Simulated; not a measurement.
Program: an electronic-structure code.

CH₆AlBO, SMILES `OB[CH2][AlH2]` at its PBE0-D4/def2-TZVP geometry, where that method's forces vanish. Total charge 0; spin multiplicity 1.

```
atom    x (Å)    y (Å)    z (Å)
  O1  -0.0174   1.9206   0.6970
  B2   0.2562   1.0714  -0.3373
  C3  -0.6352  -0.1639  -0.5508
 Al4   0.0860  -1.6685   0.4779
  H5   0.6076   2.6454   0.7599
  H6   1.2276   1.2856  -1.0198
  H7  -0.6097  -0.4979  -1.5942
  H8  -1.6650  -0.0183  -0.2119
  H9  -0.7258  -2.2540   1.7096
 H10   1.4757  -2.3206   0.0696
```

**Question.** For each bond, give half the difference of the two atoms' forces along it (eV/Å; positive pushes the atoms apart) under PBE-D4, r2SCAN-D4, B3LYP-D4, ωB97M-V in def2-TZVPP. (Estimate.)

**Answer.** The calculation gave: 
```csv
bond,length (Å),PBE-D4,r2SCAN-D4,B3LYP-D4,ωB97M-V
O1–B2,1.366,0.33,0.20,0.15,0.18
O1–H5,0.959,0.37,0.00,-0.03,-0.09
B2–C3,1.538,-0.06,-0.01,0.02,0.05
B2–H6,1.206,-0.05,-0.09,-0.15,-0.16
C3–Al4,1.960,0.03,0.00,0.11,0.04
C3–H7,1.096,0.11,0.00,-0.05,-0.05
C3–H8,1.094,0.10,-0.01,-0.04,-0.06
Al4–H9,1.587,0.05,-0.02,-0.10,-0.12
Al4–H10,1.588,0.03,-0.03,-0.09,-0.11
```

B3LYP here is the variant with VWN-RPA as its local correlation; programs differ in this.

Wall-clock times of runs on this molecule (10 atoms): PBE-D4/def2-TZVPP single point, 3.5 s; B3LYP-D4/def2-TZVPP single point, 6 s; wB97M-V/def2-TZVPP single point, 15 s; PBE0-D4/def2-TZVP vibrational analysis, 2.6 min. They ran on 2 threads of Arm Neoverse V1. The hosts were shared, so the times are rough. The program was a development build.
